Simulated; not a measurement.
Valence configurations of Ra+ (all share [Rn]). All-electron calculation, Dirac Kohn-Sham, LDA (Slater exchange, Perdew-Wang correlation), spin-unpolarised, spherical densities, point nucleus; open shells are shared between the two j in proportion to 2j + 1. Program: a radial shooting solver on a logarithmic mesh with Libxc functionals. Energies are relative to 7s1; eigenvalues in eV.

| valence | E (eV) | e(5f5/2) | e(5f7/2) | e(6d3/2) | e(6d5/2) | e(7p1/2) |
|---|---|---|---|---|---|---|
| 7s1 | 0.000 | - | - | - | - | - |
| 7s0.5 7p0.5 | 1.552 | - | - | - | - | -5.657 |
| 7p1 | 3.114 | - | - | - | - | -5.959 |
| 6d1 | 1.683 | - | - | -5.902 | -5.588 | - |
| 5f1 | 5.561 | -2.450 | -2.331 | - | - | - |
| 6d0.5 7s0.5 | 0.829 | - | - | -6.203 | -5.879 | - |
| 6d0.5 7p0.5 | 2.344 | - | - | -6.651 | -6.314 | -5.469 |

NIST lists [Rn] 7s1 as the ground configuration; this level of theory agrees among the configurations tried. The energies are those of spherical spin-averaged densities, not of single terms.

Run times: 7 timed runs behind this took 0.19 to 0.25 s of wall time each (median 0.21 s), on one thread (processor not recorded).
